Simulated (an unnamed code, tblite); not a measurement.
Forces on AlCl2(NCO) (AlCNCl2O) at its PBE-D4/def2-SVP geometry. The state is a singlet with charge 0.

The xTB rows come from tblite.

GFN1-xTB (tblite), largest force 2.67 eV/Å:

```xyz
6
positions Å, forces eV/Å
Al    0.551   -0.633    0.766    0.617   -0.708    0.859
Cl   -0.020   -0.563    2.777    0.148    0.018   -0.694
Cl    2.131   -1.861    0.162   -0.542    0.435    0.144
N    -0.304    0.349   -0.424   -1.295    1.487   -1.801
C    -0.893    1.025   -1.243    0.296   -0.340    0.411
O    -1.465    1.682   -2.038    0.777   -0.892    1.079
```

GFN2-xTB (tblite), largest force 2.79 eV/Å:

```
Al 0.819 -0.940 1.141
Cl 0.253 0.012 -1.096
Cl -0.858 0.682 0.254
N -1.076 1.236 -1.496
C -0.490 0.562 -0.682
O 1.352 -1.553 1.879
```

revPBE-D4/def2-TZVP (unnamed code), largest force 0.37 eV/Å:

```
Al -0.039 0.045 -0.054
Cl 0.012 0.002 -0.060
Cl -0.047 0.037 0.011
N -0.101 0.117 -0.141
C 0.178 -0.206 0.249
O -0.004 0.005 -0.005
```

Wall time with 6 atoms in the input: revPBE-D4/def2-TZVP single point in the unnamed code, 3.6 s on 4 threads, on Intel Xeon at 2.5 GHz. The hosts were shared, and the unnamed code was a development build.
